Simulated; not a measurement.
Born–Oppenheimer molecular dynamics of C2H9BS (13 atoms, charge 0, multiplicity 1). It starts at the highest image of a converged band. Of that band: Neighbouring images differ by up to 1.9 eV, so the band resolves the path poorly. A vibrational analysis at the climbing image gives one clearly imaginary mode, 1514i cm⁻¹: a first-order saddle point.

Method: RHF/6-31G*.

```yaml
ensemble: NVE (velocity Verlet)
time_step: 0.5 fs
steps_asked: 200
starting_velocities_drawn_for: 100 K
seed: 6835
```

First frame:

```xyz
13
Properties=species:S:1:pos:R:3
B -0.035 0.275 0.053
H -0.124 -0.277 1.230
C 1.413 -0.010 -0.545
H 1.494 -1.058 -0.828
H 1.582 0.580 -1.443
H 2.226 0.199 0.144
C -1.401 0.021 -0.730
H -1.495 -1.034 -0.979
H -2.289 0.301 -0.170
H -1.414 0.577 -1.664
S -0.147 2.278 0.815
H 1.137 2.461 1.097
H -0.157 0.751 1.382
```

(1) What does the run give?

(2) What happens to the structure?

(3) How do temperature and energy run in time?

Results:

(1) All steps were run.

```yaml
steps_done: 200
time_covered: 100 fs
mean_temperature_over_the_second_half: 1272 K
spread_of_the_potential_energy_over_the_second_half: 14.2 meV per atom
mean_potential_energy_of_the_second_half_above_the_start: -128.2 meV per atom
```

The conserved energy stayed within 0.078 meV per atom of its start (net change 0.044 meV per atom), so the integration is sound. The kinetic energy rose, since the run started high on the potential surface and went downhill. It ends in pieces (C2H7BS + H2), so much of that is their flight and rotation, not heat. A run of 0.1 ps of so small a system gives no equilibrium averages. The orbitals stay closed-shell, which can raise the energy where a bond breaks towards radicals; this wasn't checked here.

(2) Between its relaxed ends the band would form B1–S11, H2–H13 and break B1–H2, S11–H13. These pairs go: B1–S11 2.15 → 1.82 Å, H2–H13 1.04 → 0.74 Å, B1–H2 1.30 → 10.08 Å, S11–H13 1.63 → 11.33 Å. In the last frame they stand as after the step (other bonds may differ from the relaxed reactants and products). Also parted: B1–H13 1.42 → 10.19 Å. It ends as C2H7BS + H2. Pairs count as bonded within 1.25 times the sum of covalent radii (0.12 Å more for H–H). The details hang on the random start.

(3) 
```
time (fs)  T (K)  potential energy less start (eV)  conserved less start (meV/atom)
        0    100                             0.000                             0.00
        5     52                             0.068                             0.03
       10    100                             0.000                             0.03
       15    298                            -0.282                             0.04
       20    683                            -0.828                             0.03
       25   1136                            -1.473                             0.02
       30   1473                            -1.952                            -0.01
       35   1460                            -1.933                             0.03
       40   1335                            -1.755                             0.04
       45   1235                            -1.614                             0.04
       50   1208                            -1.574                             0.04
       55   1173                            -1.525                             0.04
       60   1117                            -1.445                             0.08
       65   1276                            -1.671                             0.03
       70   1378                            -1.817                             0.04
       75   1425                            -1.884                             0.03
       80   1446                            -1.913                             0.02
       85   1387                            -1.829                             0.03
       90   1288                            -1.689                             0.01
       95   1074                            -1.384                             0.06
      100   1090                            -1.407                             0.04
```

Time of the run: 5.7 min on 1 thread of Arm Neoverse V1 (shared host), peak memory 0.15 GiB.
